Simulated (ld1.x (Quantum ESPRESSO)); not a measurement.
# radium (Ra): ultrasoft pseudisation with LDA (PZ), scalar-relativistic reference atom.

| Property | Result |
| --- | --- |
| Element | radium (Ra) |
| Generator | ld1.x (Quantum ESPRESSO) 7.5 |
| Type | ultrasoft |
| Functional | LDA (PZ) |
| Relativity | scalar-relativistic |
| Frozen core | [Rn] |
| Valence charge | 2 |
| Reference configuration | 6d0 7s2 7p0 |
| Partial waves | 7s (bound): rcut 3.35, rcutus 4.30 bohr; 7s channel at 0.65 Ry: rcut 3.35, rcutus 4.30 bohr; 7p (bound, empty): rcut 3.30, rcutus 3.65 bohr; 7p channel at 0.4 Ry: rcut 3.30, rcutus 3.65 bohr; 6d (bound, empty): rcut 3.90, rcutus 4.50 bohr; 6d channel at 4.25 Ry: rcut 3.90, rcutus 4.50 bohr |
| Local potential | all-electron potential smoothed inside 3.95 bohr (lloc = -1) |
| Core correction | a·sin(br)/r model core inside 3.15 bohr |
| Augmentation charge | PSQ, radius 2.85 bohr |

All-electron outer shells of the reference configuration (LDA (PZ), scalar-relativistic, ld1.x):

```csv
shell,level (eV),outermost node (bohr),outermost maximum (bohr)
6s,-35.18,0.86,1.51
6p,-16.70,0.98,1.84
7s,-3.42,1.99,4.00
6d,-1.44,1.22,3.03
7p,-1.06,2.56,5.74
```

**Question.** Does this generation succeed?

**Answer.** No. ld1.x (Quantum ESPRESSO) 7.5 stopped with "run_pseudo: Errors in PS-KS equation": the pseudo-atom solver did not find the valence states with the expected number of nodes, which is the usual sign of a ghost state. Before that it printed "Warning: n=1, l=0 expected 0 nodes, found 1".

The run behind this lasted 0.48 s of wall time on one thread (processor not recorded).
